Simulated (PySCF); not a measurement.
Isomers of C3H9BO, mass 72.075 u with the commonest isotopes. Method used: PBE0-D3(BJ)/def2-SVP geometry optimisation, gas phase in PySCF. One conformer each, none proved a minimum here; rigid rotors.

Question: Order these by rotational constant A, largest first.
A. `[BH2:1][O:2][CH2:3][CH2:4][CH3:5]` with H–B1–O2–C3 179° and -1°, B1–O2–C3–C4 -113°, O2–C3–C4–C5 -176°
B. `[CH3:1][CH2:2][BH:3][O:4][CH3:5]` with C1–C2–B3–O4 180°, C2–B3–O4–C5 0°
C. `[BH2:1][O:2][CH:3]([CH3:4])[CH3:5]` with H–B1–O2–C3 0° and 180°, B1–O2–C3–C4 -119°

Answer: A (18502 MHz), B (14219 MHz), C (7641 MHz).

Question: Order these by rotational constant C, largest first.
A. `[BH2:1][O:2][CH2:3][CH2:4][CH3:5]` with H–B1–O2–C3 179° and -1°, B1–O2–C3–C4 -113°, O2–C3–C4–C5 -176°
B. `[BH2:1][O:2][CH:3]([CH3:4])[CH3:5]` with H–B1–O2–C3 0° and 180°, B1–O2–C3–C4 -119°
C. `[CH3:1][CH2:2][BH:3][O:4][CH3:5]` with C1–C2–B3–O4 180°, C2–B3–O4–C5 0°

Answer: B (2938 MHz), A (2245 MHz), C (2161 MHz).

Question: Order these by out-of-plane moment Σ m c² = (Ia + Ib − Ic)/2, largest first.
A. `[CH3:1][CH2:2][BH:3][O:4][CH3:5]` with C1–C2–B3–O4 180°, C2–B3–O4–C5 0°
B. `[BH2:1][O:2][CH2:3][CH2:4][CH3:5]` with H–B1–O2–C3 179° and -1°, B1–O2–C3–C4 -113°, O2–C3–C4–C5 -176°
C. `[BH2:1][O:2][CH:3]([CH3:4])[CH3:5]` with H–B1–O2–C3 0° and 180°, B1–O2–C3–C4 -119°

Answer: B (12.77 u·Å²), C (11.60 u·Å²), A (4.71 u·Å²).

```csv
SMILES,point group,Ia (u·Å²),Ib (u·Å²),Ic (u·Å²),κ,μa (D),μb (D),μc (D)
BOCCC,C1,27.31,223.33,225.11,-1.00,1.84,0.58,0.18
BOC(C)C,Cs,66.14,129.08,172.03,-0.58,1.80,0.00,0.71
CCBOC,–,35.54,207.77,233.89,-0.95,0.42,1.96,0.00
```

Timing: 3 timed runs behind this (PBE0-D3(BJ)/def2-SVP geometry optimisation; inputs of 14 atoms) needed 44 to 65 s of wall time each, on one thread of Arm Neoverse N1 or Arm Neoverse V1 (where recorded). Some hosts were shared with other jobs, which can slow a run.
